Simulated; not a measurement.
Reactions of C2HNO2, SMILES `N#COC=O`.

Program: an electronic-structure code. Geometries: PBE0-D4/def2-TZVP. ΔE: electronic, gas phase. CCSD(T)/CBS is the MP2 limit (def2-TZVPP, def2-QZVPP) plus CCSD(T) − MP2 in def2-TZVPP, frozen cores. This one scheme is used for every species. Each species was taken in one conformer, which may not be the lowest.

| reaction | HF/CBS(def2) (kJ/mol) | CCSD/CBS(def2) (kJ/mol) | CCSD(T)/def2-SVP (kJ/mol) |
| --- | --- | --- | --- |
| `N#COC=O` + CH₃SH → `CSC=O` + `N#CO` | -8 | -22 | -8 |
| `N#COC=O` + `CCCC` → `CCC(C)C#N` + `O=CO` | -125 | -130 | -116 |
| `N#COC=O` + `BS` → `BSC=O` + `N#CO` | 15 | 3 | 25 |
| `N#COC=O` + CH₃SH → `CSC#N` + `O=CO` | -92 | -101 | -85 |

**Question.** Give the CCSD(T)/CBS values in the same order. (Best estimate.)

**Answer.** The calculation gave: -25, -129, 1, -102 kJ/mol.

Largest T1 diagnostic: 0.018, for `BSC=O`.

Wall-clock times of runs on species here: PBE0-D4/def2-TZVP vibrational analysis (10 runs), 7.5 s to 4.7 min each. They ran on 2 to 4 threads of various AMD EPYC, Arm Neoverse and Intel Xeon processors (where recorded), plus one NVIDIA H100 GPU for one of the runs. Some shared hosts and GPUs; development build.
